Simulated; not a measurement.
Reactions of CH$_{4}$AlFSe (`C[Se][AlH][F]`).

Isolated molecules relaxed with PBE0-D4/def2-TZVP; ΔE leaves out vibrations. CCSD(T)/CBS adds triple-zeta CCSD(T) − MP2 to the extrapolated MP2 energy (def2 sets, frozen cores). This one scheme is used for every species. DFT in def2-TZVPP. Elements past krypton have def2 core potentials. For As, Br, Ga, Ge, Hf, Se outer-core shells are correlated without core-valence functions, which leaves a few kJ/mol of doubt a bond. Scalar relativity is left out up to krypton. One conformer a species, not always the lowest.

```
                                                                               reaction  MP2/CBS(def2) (kJ/mol)  ωB97M-V (kJ/mol)  ωB97X-V (kJ/mol)
                                 `C[Se][AlH][F]` + arsine → `C[Se][AsH2]` + `[F][AlH2]`                      84                84                83
`C[Se][AlH][F]` + `[OH][Hf]([F])([F])[Br]` → `C[Se][Hf]([OH])([F])[F]` + `[F][AlH][Br]`                      20                24                25
                    `C[Se][AlH][F]` + `[GaH2][GeH3]` → `[F][AlH][GeH3]` + `C[Se][GaH2]`                      13                14                12
                                         `C[Se][AlH][F]` + H₂O → `C[Se][AlH][OH]` + H–F                      47                48                49
                                          `C[Se][AlH][F]` + H₂ → `C[SeH]` + `[F][AlH2]`                     111                96                93
```

Question: Give the CCSD(T)/CBS values in the same order. (An estimate is asked.)

Answer: the program gave: 86, 22, 11, 48, 102 kJ/mol.

Largest T1 diagnostic: 0.014, for `C[Se][Hf]([OH])([F])[F]`.

Wall times of runs on species here (2 to 10 atoms): PBE0-D4/def2-TZVPP single point (15 runs), 0.05 to 3.5 s each on 2 to 4 threads, plus one NVIDIA H100 GPU for one of the runs; PBE0-D4/def2-TZVP vibrational analysis (13 runs), 0.15 s to 1.7 min each on 2 to 4 threads. They ran on various AMD EPYC, Arm Neoverse and Intel Xeon processors (where recorded). Some hosts and some GPUs were shared, so the times are rough. The program was a development build.
